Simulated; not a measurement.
Reactions of CH₅ClGeOSi, SMILES `[SiH3][CH]1[O][GeH]1[Cl]`.

Gas-phase electronic energies from the program, PBE0-D4/def2-TZVP geometries. CCSD(T)/CBS is the MP2 limit (def2-TZVPP, def2-QZVPP) plus CCSD(T) − MP2 in def2-TZVPP, frozen cores. This one scheme is used for every species, atoms too. Functionals use def2-TZVPP. B3LYP here is the variant with VWN-RPA as its local correlation; programs differ in this. No spin–orbit coupling; open shells (•) take unrestricted orbitals. Spin–orbit coupling would lower the free atoms: a little for C, Cl, O, Si; clearly for Ge. For Ge outer-core shells are correlated without core-valence functions, so the limit isn't a true one: a few kJ/mol of doubt a bond, and 10 to 20 or more in all where bonds break to atoms. Scalar relativity is left out up to krypton. One conformer a species, not always the lowest.

```json
{"reaction": "`[SiH3][C@H]1[O][Ge@@H]1[Cl]` → `[Cl][GeH]1[CH2][O]1` + `[SiH2]`", "r2SCAN-D4 (kcal/mol)": "60.7", "B3LYP-D4 (kcal/mol)": "55.0", "ωB97X-V (kcal/mol)": "58.2", "MP2/CBS(def2) (kcal/mol)": "61.7", "CCSD(T)/CBS(def2) (kcal/mol)": "56.7"}
{"reaction": "`[SiH3][C@H]1[O][Ge@@H]1[Cl]` + `CCSS` → `CCSS[SiH3]` + `[Cl][GeH]1[CH2][O]1`", "r2SCAN-D4 (kcal/mol)": "-14.4", "B3LYP-D4 (kcal/mol)": "-14.1", "ωB97X-V (kcal/mol)": "-13.8", "MP2/CBS(def2) (kcal/mol)": "-14.8", "CCSD(T)/CBS(def2) (kcal/mol)": "-13.8"}
{"reaction": "`[SiH3][C@H]1[O][Ge@@H]1[Cl]` + `B[SiH](O)[SiH3]` → `B[SiH]([SiH3])O[SiH3]` + `[Cl][GeH]1[CH2][O]1`", "r2SCAN-D4 (kcal/mol)": "-24.5", "B3LYP-D4 (kcal/mol)": "-25.9", "ωB97X-V (kcal/mol)": "-25.2", "MP2/CBS(def2) (kcal/mol)": "-24.7", "CCSD(T)/CBS(def2) (kcal/mol)": "-24.7"}
{"reaction": "`[SiH3][C@H]1[O][Ge@@H]1[Cl]` + H₂ → `[SiH3][CH]1[O][GeH2]1` + HCl", "r2SCAN-D4 (kcal/mol)": "13.1", "B3LYP-D4 (kcal/mol)": "12.2", "ωB97X-V (kcal/mol)": "11.8", "MP2/CBS(def2) (kcal/mol)": "13.4", "CCSD(T)/CBS(def2) (kcal/mol)": "11.5"}
{"reaction": "`[SiH3][C@H]1[O][Ge@@H]1[Cl]` → C• + Cl• + Ge• + 5 H• + O• + Si•", "r2SCAN-D4 (kcal/mol)": "768.1", "B3LYP-D4 (kcal/mol)": "756.3", "ωB97X-V (kcal/mol)": "768.6", "MP2/CBS(def2) (kcal/mol)": "780.5", "CCSD(T)/CBS(def2) (kcal/mol)": "766.7"}
{"reaction": "`[SiH3][C@H]1[O][Ge@@H]1[Cl]` + `BNC` → `BN(C)[SiH3]` + `[Cl][GeH]1[CH2][O]1`", "r2SCAN-D4 (kcal/mol)": "-7.7", "B3LYP-D4 (kcal/mol)": "-8.2", "ωB97X-V (kcal/mol)": "-8.4", "MP2/CBS(def2) (kcal/mol)": "-8.7", "CCSD(T)/CBS(def2) (kcal/mol)": "-8.3"}
{"reaction": "`[SiH3][C@H]1[O][Ge@@H]1[Cl]` → `[CH3][Ge]1([Cl])[O][SiH2]1`", "r2SCAN-D4 (kcal/mol)": "-53.4", "B3LYP-D4 (kcal/mol)": "-52.8", "ωB97X-V (kcal/mol)": "-51.4", "MP2/CBS(def2) (kcal/mol)": "-54.3", "CCSD(T)/CBS(def2) (kcal/mol)": "-52.4"}
{"reaction": "`[SiH3][C@H]1[O][Ge@@H]1[Cl]` + `OCS` → `[SiH3]OCS` + `[Cl][GeH]1[CH2][O]1`", "r2SCAN-D4 (kcal/mol)": "-21.2", "B3LYP-D4 (kcal/mol)": "-21.9", "ωB97X-V (kcal/mol)": "-21.4", "MP2/CBS(def2) (kcal/mol)": "-20.9", "CCSD(T)/CBS(def2) (kcal/mol)": "-20.6"}
{"reaction": "`[SiH3][C@H]1[O][Ge@@H]1[Cl]` + H₂ → `[Cl][GeH]1[CH2][O]1` + SiH₄", "r2SCAN-D4 (kcal/mol)": "-4.9", "B3LYP-D4 (kcal/mol)": "-5.7", "ωB97X-V (kcal/mol)": "-6.2", "MP2/CBS(def2) (kcal/mol)": "-2.8", "CCSD(T)/CBS(def2) (kcal/mol)": "-4.5"}
{"reaction": "`[SiH3][C@H]1[O][Ge@@H]1[Cl]` + `[OH][GeH2][OH]` → `[OH][GeH2][O][SiH3]` + `[Cl][GeH]1[CH2][O]1`", "r2SCAN-D4 (kcal/mol)": "-24.8", "B3LYP-D4 (kcal/mol)": "-25.6", "ωB97X-V (kcal/mol)": "-25.3", "MP2/CBS(def2) (kcal/mol)": "-24.7", "CCSD(T)/CBS(def2) (kcal/mol)": "-24.7"}
```

Largest T1 diagnostic: 0.014, for `[SiH3][CH]1[O][GeH2]1`.

Wall-clock times of runs on species here (2 to 14 atoms): CCSD(T)/def2-QZVPP single point (4 runs), 0.15 to 12 s each on 2 threads; r2SCAN-D4/def2-TZVPP single point (18 runs), 0.2 to 15 s each on 2 to 4 threads; B3LYP-D4/def2-TZVPP single point (18 runs), 0.1 to 19 s each on 2 to 4 threads; PBE0-D4/def2-TZVP relaxation (18 runs), 0.15 s to 1.9 min each on 2 to 4 threads; MP2/def2-QZVPP single point (14 runs), 4.6 to 70 s each on 2 to 4 threads; CCSD(T)/def2-TZVPP single point (18 runs), 0.1 s to 11 min each on 2 to 4 threads. They ran on various AMD EPYC, Arm Neoverse and Intel Xeon processors (where recorded). Some hosts were shared with other jobs. The program was a development build.
